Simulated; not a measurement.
# Abstraction of Cl: Si2H3Cl3 + C2H4ClSi → Si2H3Cl2 + C2H4Cl2Si

Species: Si2H3Cl3 `Cl[SiH2][SiH](Cl)Cl`, singlet; C2H4ClSi `C=C[SiH]Cl`, doublet; Si2H3Cl2 `Cl[SiH][SiH2]Cl`, doublet; C2H4Cl2Si `C=C[SiH](Cl)Cl`, singlet. A radical takes Cl: the energy is the difference in strength between two Si–Cl bonds in different surroundings.

Shapes, held fixed at every level: PBE0-D4/def2-TZVP. Flexible molecules stand in one conformer, not always the lowest. Programs: an electronic-structure code. The zero-point and thermal change to 298 K, harmonic and unscaled (PBE0-D4/def2-TZVP), is +0.6 kJ/mol.

```json
{"level": "HF/def2-SVP", "kind": "Hartree–Fock", "ΔH(298 K) (kJ/mol)": "-15.3", "less CCSD(T)/CBS estimate": "+3.3", "core time (sum over the molecules)": "–"}
{"level": "r2SCAN-D4/def2-TZVPP", "kind": "meta-GGA", "ΔH(298 K) (kJ/mol)": "-13.6", "less CCSD(T)/CBS estimate": "+5.0", "core time (sum over the molecules)": "36 s"}
{"level": "B3LYP-D4/def2-TZVPP", "kind": "global hybrid", "ΔH(298 K) (kJ/mol)": "-14.2", "less CCSD(T)/CBS estimate": "+4.4", "core time (sum over the molecules)": "37 s"}
{"level": "PBE0-D4/def2-TZVPP", "kind": "global hybrid", "ΔH(298 K) (kJ/mol)": "-15.0", "less CCSD(T)/CBS estimate": "+3.6", "core time (sum over the molecules)": "29 s"}
{"level": "wB97M-V/def2-TZVPP", "kind": "range-separated hybrid", "ΔH(298 K) (kJ/mol)": "-19.1", "less CCSD(T)/CBS estimate": "-0.5", "core time (sum over the molecules)": "87 s"}
{"level": "CCSD(T)/def2-SVP", "kind": "coupled cluster or CI", "ΔH(298 K) (kJ/mol)": "-19.2", "less CCSD(T)/CBS estimate": "-0.6", "core time (sum over the molecules)": "30 s"}
{"level": "CCSD(T)/def2-TZVPP", "kind": "coupled cluster or CI", "ΔH(298 K) (kJ/mol)": "-19.1", "less CCSD(T)/CBS estimate": "-0.5", "core time (sum over the molecules)": "10 min"}
{"level": "CCSD(T)/CBS estimate", "kind": "coupled cluster or CI", "ΔH(298 K) (kJ/mol)": "-18.6", "less CCSD(T)/CBS estimate": "0.0", "core time (sum over the molecules)": "13 min"}
```

The highest level, CCSD(T)/CBS estimate, gives ΔH(298 K) = -18.6 kJ/mol; the levels span -19.2 to -13.6. The column of differences is taken from that level and isn't an error. No measured value is set beside it here. Spin contamination: C2H4ClSi (⟨S²⟩ up to 0.87). Open shells run unrestricted. The CBS estimate extrapolates MP2 from def2-TZVPP and def2-QZVPP and adds CCSD(T) − MP2 in the triple-zeta set, cores frozen. Core time is wall time times threads, on shared x86 and Arm servers, and rough.

Wall-clock times with 7 to 9 atoms in the input, where recorded: CCSD(T)/def2-SVP single point (4 runs), 1.2 to 4.5 s each; PBE0-D4/def2-TZVPP single point (4 runs), 1.1 to 3.6 s each; r2SCAN-D4/def2-TZVPP single point (4 runs), 1.5 to 4.5 s each; B3LYP-D4/def2-TZVPP single point (4 runs), 1.6 to 3.9 s each; wB97M-V/def2-TZVPP single point (4 runs), 3.5 to 10 s each; CCSD(T)/def2-TZVPP single point (4 runs), 29 to 95 s each; PBE0-D4/def2-TZVP vibrational analysis (4 runs), 49 to 85 s each. They ran on 4 threads of various AMD EPYC and Intel Xeon processors (where recorded). The times give a sense of scale, and aren't a controlled comparison. Some hosts were shared with other jobs. The program was a development build.
